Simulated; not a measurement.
Reactions of Cl2FH3Si2 (`F[Si]([SiH3])(Cl)Cl`).

Isolated molecules relaxed with PBE0-D4/def2-TZVP; ΔE leaves out vibrations. CCSD(T)/CBS adds triple-zeta CCSD(T) − MP2 to the extrapolated MP2 energy (def2 sets, frozen cores). This one scheme is used for every species. DFT in def2-TZVPP. For Ge outer-core shells are correlated without core-valence functions, which leaves a few kJ/mol of doubt a bond. Scalar relativity is left out up to krypton. Each species was taken in one conformer, which may not be the lowest.

```csv
reaction,PBE-D4 (kJ/mol),PBE0-D4 (kJ/mol),CCSD(T)/CBS(def2) (kJ/mol)
`F[Si]([SiH3])(Cl)Cl` + `S[SiH2]Cl` → `F[Si](Cl)(Cl)S[SiH2]Cl` + SiH₄,-55,-59,-65
`F[Si]([SiH3])(Cl)Cl` + `[OH][Ge][OH]` → `[OH][Ge][O][SiH3]` + `F[SiH](Cl)Cl`,-80,-90,-109
`F[Si]([SiH3])(Cl)Cl` + H₂S → `F[Si](S)(Cl)Cl` + SiH₄,-50,-54,-59
`F[Si]([SiH3])(Cl)Cl` + H₂O → `O[Si](F)([SiH3])Cl` + HCl,-5,-7,-10
`F[Si]([SiH3])(Cl)Cl` + `F[SiH2][GeH3]` → `F[SiH2][GeH2][SiH3]` + `F[SiH](Cl)Cl`,-17,-21,-26
`F[Si]([SiH3])(Cl)Cl` + acetic acid → `CC(=O)O[Si](F)(Cl)Cl` + SiH₄,-62,-72,-90
`F[Si]([SiH3])(Cl)Cl` + `COB(C)O` → `COB(C)O[SiH3]` + `F[SiH](Cl)Cl`,-61,-71,-90
`F[Si]([SiH3])(Cl)Cl` + `NB(N)O` → `NB(N)O[SiH3]` + `F[SiH](Cl)Cl`,-70,-79,-97
`F[Si]([SiH3])(Cl)Cl` + `CNCF` → `CN([SiH3])CF` + `F[SiH](Cl)Cl`,-20,-26,-42
`F[Si]([SiH3])(Cl)Cl` + `OC[SiH2]Cl` → `O[Si](F)([SiH3])Cl` + `ClC[SiH2]Cl`,-40,-43,-53
```

Largest T1 diagnostic: 0.015, for `[OH][Ge][OH]`.

Wall times of runs on species here: PBE0-D4/def2-TZVP vibrational analysis (19 runs), 0.8 s to 4 min each. They ran on 2 to 4 threads of various AMD EPYC, Arm Neoverse and Intel Xeon processors (where recorded), plus one NVIDIA H100 GPU for one of the runs. Some shared hosts and GPUs; development build.
